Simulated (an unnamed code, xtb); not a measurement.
## Relative energy of two structures of C3H9GaS

Structure X: a singlet given by its coordinates. Structure Y: `C[CH2][Ga]([CH3])[SH]`, a singlet. Both are isolated molecules in the gas phase, relaxed with PBE0-D3(BJ)/def2-SVP; the shapes shown needn't be the lowest conformers.

X (Å):

```xyz
14

C     2.2976    1.1362   -0.5523
C     1.2868   -2.0441    0.4402
C    -0.7208    0.6460    0.8915
Ga    0.9735   -0.1156    0.2042
S     0.0637    1.0566    2.5161
H     2.0206    2.1897   -0.3948
H     2.3807    0.9747   -1.6400
H     3.2978    0.9685   -0.1240
H     2.3324   -2.2537    0.7115
H     1.0762   -2.5775   -0.5018
H     0.6311   -2.4657    1.2166
H    -1.4944   -0.0973    1.1306
H    -1.1960    1.5366    0.4603
H     0.7751    2.1251    2.0931
```

Close contacts (Å): C1–Ga4 1.97, C2–Ga4 1.97, C3–Ga4 1.98, C3–S5 1.85, Ga4–S5 2.75, C1–H6 1.10, C1–H7 1.10, C1–H8 1.10, C2–H9 1.10, C2–H10 1.10, C2–H11 1.10, C3–H12 1.10, C3–H13 1.10, S5–H14 1.35.

Y (Å):

```
atom    x (Å)    y (Å)    z (Å)
   C   2.3377   1.8215  -1.9425
   C   0.9068   2.1249  -1.5140
   C  -1.7036   0.7978   0.4875
  Ga   0.1016   0.8066  -0.2905
   S   1.4632  -0.8703   0.2383
   H   2.4102   0.8545  -2.4651
   H   2.7380   2.5912  -2.6229
   H   3.0183   1.7642  -1.0782
   H   0.8422   3.1092  -1.0158
   H   0.2386   2.2054  -2.3904
   H  -2.2627  -0.0816   0.1304
   H  -1.6479   0.7288   1.5851
   H  -2.2717   1.7012   0.2216
   H   0.5781  -1.4985   1.0422
```

Task: Estimate E(Y) − E(X) at the level CCSD(T)/def2-SVP + ΔMP2/def2-TZVPP.

Result: Calculated at CCSD(T)/def2-SVP + ΔMP2/def2-TZVPP: E(Y) − E(X) = −26.1 kcal/mol, so structure Y lies lower.

Level by level:

```csv
level,geometry,E(Y) − E(X) (kcal/mol),departure from the last row (kcal/mol),"job, with rough time for the two"
GFN2-xTB,GFN2-xTB,−36.1,−10.0,optimisation
HF/STO-3G,GFN2-xTB,−22.7,+3.4,"single point, 2.8 s"
r2SCAN-D4/def2-SVP,GFN2-xTB,−28.5,−2.4,"single point, 13 s"
PBE0-D3(BJ)/def2-SVP,PBE0-D3(BJ)/def2-SVP,−29.1,−3.0,"optimisation, 6.3 min"
HF/def2-SVP,PBE0-D3(BJ)/def2-SVP,−32.9,−6.8,part of the CCSD(T) run
MP2/def2-SVP,PBE0-D3(BJ)/def2-SVP,−29.9,−3.9,part of the CCSD(T) run
CCSD(T)/def2-SVP,PBE0-D3(BJ)/def2-SVP,−29.7,−3.6,single point
CCSD(T)/def2-SVP + ΔMP2/def2-TZVPP,PBE0-D3(BJ)/def2-SVP,−26.1,,"single point, 3.3 min"
```

None of the levels shown reverses the order. The largest departure from CCSD(T)/def2-SVP + ΔMP2/def2-TZVPP is that of GFN2-xTB, 10.0 kcal/mol. The last row adds to CCSD(T) the change of the MP2 difference between the two basis sets, here +3.6 kcal/mol, a large step that makes the value less sure.

With thermal terms from frequencies at re-optimised GFN2-xTB minima (ideal gas, soft modes damped towards free rotors, one conformer each, 298.15 K, 1 atm): on the last row, ΔE + ΔZPE = −24.3, ΔH = −24.3, ΔG = −24.4 kcal/mol.

The correlated steps freeze 17 core orbitals; the filled d shell of Ga is correlated, in a basis made for valence electrons. Run with the unnamed code, xtb 6.7.1; the last row on 2 threads of AMD EPYC (Zen 3) on a shared host.
